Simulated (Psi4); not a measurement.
Calculation: SAPT0/jun-cc-pVDZ, frozen core in Psi4.

Psi4 input:

```
molecule {
0 1
C -0.06617010 0.00842628 -0.00209896
F 1.31124240 -0.16713005 0.04147973
H -0.50030730 -0.38523361 0.91789017
H -0.46243336 -0.52976312 -0.86416952
H -0.28233165 1.07370051 -0.09310142
--
-1 1
Br -3.27887661 0.41747667 -0.10369274
units angstrom
symmetry c1
no_reorient
no_com
}
set basis jun-cc-pvdz
set scf_type df
set freeze_core true
energy('sapt0')
```

Part of the output:

```
    SAPT Results
  --------------------------------------------------------------------------------------------------------
    Electrostatics                -20.72658085 [mEh]     -13.00612584 [kcal/mol]     -54.41763053 [kJ/mol]
      Elst10,r                    -20.72658085 [mEh]     -13.00612584 [kcal/mol]     -54.41763053 [kJ/mol]

    Exchange                       16.34028567 [mEh]      10.25368406 [kcal/mol]      42.90141411 [kJ/mol]
      Exch10                       16.34028567 [mEh]      10.25368406 [kcal/mol]      42.90141411 [kJ/mol]
      Exch10(S^2)                  16.18216616 [mEh]      10.15446257 [kcal/mol]      42.48627140 [kJ/mol]

    Induction                      -4.67537304 [mEh]      -2.93384088 [kcal/mol]     -12.27519024 [kJ/mol]
      Ind20,r                     -12.32563504 [mEh]      -7.73445276 [kcal/mol]     -32.36095033 [kJ/mol]
      Exch-Ind20,r                 10.00365472 [mEh]       6.27738811 [kcal/mol]      26.26459184 [kJ/mol]
      delta HF,r (2)               -2.35339273 [mEh]      -1.47677623 [kcal/mol]      -6.17883175 [kJ/mol]

    Dispersion                     -3.41371514 [mEh]      -2.14213859 [kcal/mol]      -8.96270787 [kJ/mol]
      Disp20                       -4.79718741 [mEh]      -3.01028055 [kcal/mol]     -12.59501380 [kJ/mol]
      Exch-Disp20                   1.38347227 [mEh]       0.86814195 [kcal/mol]       3.63230594 [kJ/mol]
      Disp20 (SS)                  -2.39859370 [mEh]      -1.50514027 [kcal/mol]      -6.29750690 [kJ/mol]
      Disp20 (OS)                  -2.39859370 [mEh]      -1.50514027 [kcal/mol]      -6.29750690 [kJ/mol]
      Exch-Disp20 (SS)              0.78747544 [mEh]       0.49414830 [kcal/mol]       2.06751647 [kJ/mol]
      Exch-Disp20 (OS)              0.59599683 [mEh]       0.37399366 [kcal/mol]       1.56478946 [kJ/mol]

  Total HF                         -9.06166823 [mEh]      -5.68628266 [kcal/mol]     -23.79140666 [kJ/mol]
  Total SAPT0                     -12.47538337 [mEh]      -7.82842125 [kcal/mol]     -32.75411453 [kJ/mol]
```
